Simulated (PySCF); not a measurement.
Predicted microwave data (PBE0-D3(BJ)/def2-SVP geometry optimisation, gas phase (PySCF)) for one isomer of CH9GeNSi:

```
Rotational constants : A = 3882, B = 2608, C = 1697 MHz
Dipole components    : |μa| = 2.13 D, |μb| = 0.26 D, |μc| = 0.21 D
Inertial defect      : -26.18 u·Å²
κ                    : -0.17
```

Problem. Which candidate fits, each taken in the one conformer that was computed?
A. `[NH2:1][GeH2:2][CH2:3][SiH3:4]` with H–N1–Ge2–C3 71° and -161°, N1–Ge2–C3–Si4 37°
B. `[NH2:1][CH2:2][GeH2:3][SiH3:4]` with H–N1–C2–Ge3 -68° and 173°, N1–C2–Ge3–Si4 -40°
C. `[CH3:1][GeH2:2][NH:3][SiH3:4]` with C1–Ge2–N3–Si4 164°
D. `[NH2:1][SiH2:2][CH2:3][GeH3:4]` with H–N1–Si2–C3 62° and -156°, N1–Si2–C3–Ge4 41°

Solution. B. It is N[CH2][GeH2][SiH3], an asymmetric top, point group C1. The candidates at the same level (rigid rotor, commonest isotopes):

```json
{"SMILES": "[CH3][GeH2][NH][SiH3]", "A (MHz)": "10815", "B (MHz)": "1518", "C (MHz)": "1394", "μa (D)": "1.41", "μb (D)": "1.20", "μc (D)": "0.17", "Δ (u·Å²)": "-17.06", "point group": "C1", "rotor": "near-prolate asymmetric top"}
{"SMILES": "N[CH2][GeH2][SiH3]", "A (MHz)": "3882", "B (MHz)": "2608", "C (MHz)": "1697", "μa (D)": "2.13", "μb (D)": "0.26", "μc (D)": "0.21", "Δ (u·Å²)": "-26.18", "point group": "C1", "rotor": "asymmetric top"}
{"SMILES": "[NH2][GeH2][CH2][SiH3]", "A (MHz)": "6247", "B (MHz)": "1901", "C (MHz)": "1574", "μa (D)": "1.36", "μb (D)": "0.04", "μc (D)": "0.87", "Δ (u·Å²)": "-25.63", "point group": "C1", "rotor": "asymmetric top"}
{"SMILES": "N[SiH2][CH2][GeH3]", "A (MHz)": "6961", "B (MHz)": "1606", "C (MHz)": "1398", "μa (D)": "0.95", "μb (D)": "0.47", "μc (D)": "0.83", "Δ (u·Å²)": "-25.75", "point group": "C1", "rotor": "near-prolate asymmetric top"}
```

`[NH2][GeH2][CH2][SiH3]` has A 61 % too high; `[CH3][GeH2][NH][SiH3]` has A 179 % too high; `N[SiH2][CH2][GeH3]` has A 79 % too high. No structure here is proved a minimum.

Time and hardware: 4 timed runs behind this (PBE0-D3(BJ)/def2-SVP geometry optimisation; inputs of 13 atoms) took 51 to 79 s of wall time each, on one thread of Arm Neoverse V1 or Arm Neoverse V2 (where recorded). Some hosts were shared, so the times are rough.
